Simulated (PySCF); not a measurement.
# Dipole moment and polarisability of GeH3(NHEt)

Species: GeH3(NHEt), C₂H₉GeN.
Geometry (PBE0-D3(BJ)/def2-SVP, Å), atoms numbered from 1 in this order:
```
atom  x, y, z in Å
Ge1    0.419    1.682    1.164
H2     0.347    1.676    2.701
H3     1.890    1.629    0.691
H4    -0.204    2.989    0.617
N5    -0.485    0.207    0.601
C6    -0.517   -0.297   -0.748
C7     0.155   -1.652   -0.912
H8    -0.982   -0.347    1.286
H9    -1.558   -0.358   -1.125
H10   -0.019    0.436   -1.407
H11    1.207   -1.607   -0.587
H12    0.128   -1.992   -1.960
H13   -0.349   -2.417   -0.300
```

Level: CAM-B3LYP/def2-SVPD (PySCF), static field, nuclei fixed, core orbitals frozen in the response. The polarisability tensor in these axes (au):

```
x   61.15  1.55  1.61
y    1.55 71.43  7.11
z    1.61  7.11 66.99
```

Problem. What are the eigenvalues, a third of the trace, and Δα (Δα² = ½Σ(αi − αj)² over the three pairs)?

Solution. Principal values 60.71, 61.89 and 76.97 au; mean 66.52 au = 9.86 Å³ = 10.97 × 10⁻⁴⁰ C²·m²/J; Δα = 15.70 au (24 % of the mean).

Problem. What is the dipole moment, and where does it point?

Solution. (-0.30, -0.56, -0.07) D, 0.64 D in size, pointing from the negative to the positive side. Measured along this direction, the outermost atoms are H4 at the negative end and H13 at the positive end.

Problem. In a dilute gas of rigid molecules at 400 K, how does the orientational term μ²/3kT compare with the electronic polarisability?

Solution. In Gaussian units μ²/3kT = 2.48 Å³ against 9.86 Å³, a ratio of 0.25; the Debye molar polarisation (4π/3)N_A(α + μ²/3kT) is 31.1 cm³/mol, leaving out the vibrational part.

Problem. Along which axes do the principal values lie, and how far do the nuclei extend along each?

Solution. Largest value along (0.14, 0.80, 0.59), where the nuclei span 5.70 Å; middle along (0.33, -0.60, 0.73), 2.52 Å; least along (0.93, 0.09, -0.35), 3.07 Å. The strongest response lies along the longest span, while the other two are in reverse order.

Problem. Give the eigenvalues of the traceless quadrupole moment Θ = ½Σq(3rr − r²1), origin at the centre of nuclear charge.

Solution. -3.10, 0.82, 2.29 D·Å. The values depend on the origin, since the dipole doesn't vanish. The electronic extent ⟨r²⟩ about the same centre is 714 bohr², a root-mean-square distance of 1.83 Å for the 60 electrons.

One conformer (not necessarily the lowest) at the PBE0-D3(BJ)/def2-SVP geometry, without solvent, vibrations or thermal averaging. The calculation is non-relativistic, for germanium too.

These values come from a run that also computed excited states and ΔSCF ions. The run took 51 s wall (grids of density and orbitals included) on one thread of an Arm Neoverse V1, shared host with 32 logical CPUs at a one-minute load of 16, and the process peaked at 0.90 GiB of memory.
